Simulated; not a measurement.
`[NH2][Sn]([F])([F])[SeH]`. Total charge 0; spin multiplicity 1. Sn: def2 effective core potential.

```xyz
8

N    -0.8664   -1.1131    0.9869
Sn    0.3445    0.1281    0.0067
F     1.0678   -0.5848   -1.6163
F     1.8849    0.2387    1.1227
Se   -0.6405    2.3352   -0.5600
H    -0.3648   -1.8817    1.4155
H    -1.6148   -1.4879    0.4181
H     0.1893    2.3654   -1.7736
```

(1) List the harmonic frequencies (cm⁻¹, unscaled) at PBE0-D4/def2-TZVP. (Estimate.)

(2) Is this a minimum?

(3) Give the ideal-gas thermochemistry at 298.15 K and 1 bar (rigid rotor, harmonic oscillator; point group C1, symmetry number 1).

(4) And at 400, 500, 600, 800 and 1000 K?

(5) Rotational constants (cm⁻¹)?

Results:

(1) The program gave: 88, 96, 118, 144, 154, 173, 211, 264, 535, 619, 636, 648, 667, 872, 1558, 2441, 3543, 3644.

(2) Yes, all 18 modes are real.

(3) Zero-point energy 98.2 kJ/mol; H(298) − E = 123.6 kJ/mol; entropy 400.6 J/(mol·K), of which translation 177.9, rotation 121.9, vibration 100.8; G(298) − E = 4.2 kJ/mol. Modes under 100 cm⁻¹ are hindered rotations or soft bends, so the harmonic entropy is rough.

(4) 
| T (K) | H − E (kJ/mol) | S (J/mol/K) | G − E (kJ/mol) |
| --- | --- | --- | --- |
| 400 | 136.4 | 437.4 | -38.5 |
| 500 | 149.9 | 467.4 | -83.8 |
| 600 | 163.9 | 493.0 | -131.9 |
| 800 | 193.4 | 535.4 | -234.9 |
| 1000 | 224.3 | 569.8 | -345.5 |

(5) 0.09467, 0.03335, 0.0324.

Wall-clock times of runs on this molecule (8 atoms): PBE0-D4/def2-TZVP relaxation, 15 s; PBE0-D4/def2-TZVP vibrational analysis, 58 s. They ran on 4 threads of AMD EPYC 9R45. The hosts were shared, so the times are rough. The program was a development build.
